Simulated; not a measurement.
Someone proposes this structure and relaxes it. Li(OH) (intended: SMILES [Li][OH]), all coordinates scaled by 0.88.

```xyz
3

Li    -0.7269    -0.6760    -0.6250
O      0.1082     0.0906     0.0923
H      0.6186     0.5855     0.5327
```
Charge 0, spin multiplicity 1.

Level of theory: PBE0-D3(BJ)/def2-TZVP, restricted.

After 6 energy evaluations the energy has fallen by 26.8 kcal/mol and the intended bonds are there. The end point (C∞v): minimum.

Final geometry:
```xyz
3

Li    -0.8432    -0.7887    -0.7253
O      0.1284     0.1199     0.1105
H      0.7147     0.6688     0.6149
```

Bonds are judged by distance (1.2 times the sum of covalent radii, 1.32 for bridging hydrogen, 1.5 where pieces are held stiffly; atoms across a flat four-ring of two O, N, S or halogen bridges, and doubly bridged s-block atoms, are not joined).
